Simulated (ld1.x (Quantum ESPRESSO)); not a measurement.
## Logarithmic derivatives: einsteinium (Es), TM

einsteinium (Es), norm-conserving Troullier–Martins (Kleinman–Bylander form), made with ld1.x (Quantum ESPRESSO) 7.5 (PBE, fully relativistic). Core [Xe] 4f14 5d10, reference 5f11 6s2 6p6 6d0 7s0 7p0 (charge +2). Waves: 6p (bound): rc 2.60 bohr; 6d (bound, empty): rc 0.85 bohr; 5f (bound): rc 1.55 bohr; 6s (bound): rc 1.55 bohr. Local part: the s channel. Core correction: none.

Open shells are filled in proportion to 2j + 1 (rel_dist='average').

The phase is arctan(r·u′/u) with u = r·R(r), unwrapped; energies in Ry, scanned from -7 to 5 Ry. A pole is an energy at which the radial function vanishes at the test radius. The pseudo phase is shifted by a multiple of π to meet the all-electron one at the reference energy, and phase errors are pseudo minus all-electron; the curves can meet again beyond the range given. Levels narrower than the energy grid can be missing from the lists of poles.

| channel | radius (bohr) | reference energy (Ry) | poles, all-electron | poles, pseudo | unbroken range about the reference energy with phases within 0.05 rad | phase error 1 Ry above the reference energy (rad) |
| --- | --- | --- | --- | --- | --- | --- |
| s | 2.85 | -5.32 | -5.28, 1.50 | -5.28, 1.24 | below -1.4 | -0.000 |
| p1/2 | 2.85 | -3.66 | -3.56, 2.68 | -3.56, 2.60 | below -0.7 | -0.001 |
| p3/2 | 2.85 | -2.64 | -2.37, 3.95 | -2.37, 3.14 | below -0.3 | -0.004 |
| d3/2 | 2.85 | -1.00 | -0.04 | -0.04 | below 2.3 | +0.001 |
| d5/2 | 2.85 | -0.94 | 0.14 | 0.14 | below 2.5 | +0.001 |
| f5/2 | 2.85 | -1.46 | -1.40, 3.27 | -1.40, 3.35 | the whole range | +0.001 |
| f7/2 | 2.85 | -1.33 | -1.26, 3.35 | -1.26, 3.43 | the whole range | +0.001 |

A Bessel basis up to 400 Ry misses an occupied level by 0.42 Ry, so cutoffs and ghosts were not judged. The 6d radius (0.85 bohr) lies inside the outermost node of the all-electron wave (0.93 bohr), which a nodeless pseudo-wave cannot match soundly.

Phases in the d5/2 channel:

```csv
E (Ry),all-electron,pseudo
-7.00,1.426,1.426
-6.74,1.422,1.422
-6.48,1.419,1.419
-6.22,1.415,1.415
-5.96,1.410,1.410
-5.70,1.406,1.406
-5.44,1.401,1.401
-5.18,1.395,1.395
-4.92,1.389,1.389
-4.66,1.382,1.382
-4.40,1.374,1.374
-4.14,1.365,1.365
-3.88,1.355,1.355
-3.62,1.343,1.343
-3.36,1.329,1.329
-3.10,1.311,1.311
-2.84,1.289,1.289
-2.58,1.261,1.261
-2.32,1.222,1.223
-2.06,1.166,1.166
-1.80,1.075,1.075
-1.54,0.904,0.904
-1.28,0.503,0.503
-1.02,-0.386,-0.385
-0.76,-1.062,-1.062
-0.50,-1.333,-1.333
-0.24,-1.464,-1.464
0.02,-1.543,-1.542
0.28,-1.599,-1.598
0.54,-1.643,-1.642
0.80,-1.683,-1.681
1.06,-1.723,-1.720
1.32,-1.765,-1.761
1.58,-1.815,-1.808
1.84,-1.878,-1.868
2.10,-1.968,-1.951
2.36,-2.111,-2.078
2.62,-2.370,-2.299
2.88,-2.872,-2.722
3.14,-3.558,-3.384
3.40,-4.019,-3.913
3.66,-4.255,-4.194
3.92,-4.385,-4.346
4.18,-4.466,-4.438
4.44,-4.522,-4.500
4.70,-4.563,-4.545
4.96,-4.594,-4.579
```

Cost: the run behind this took 3.2 s (wall time) on one thread (processor not recorded).
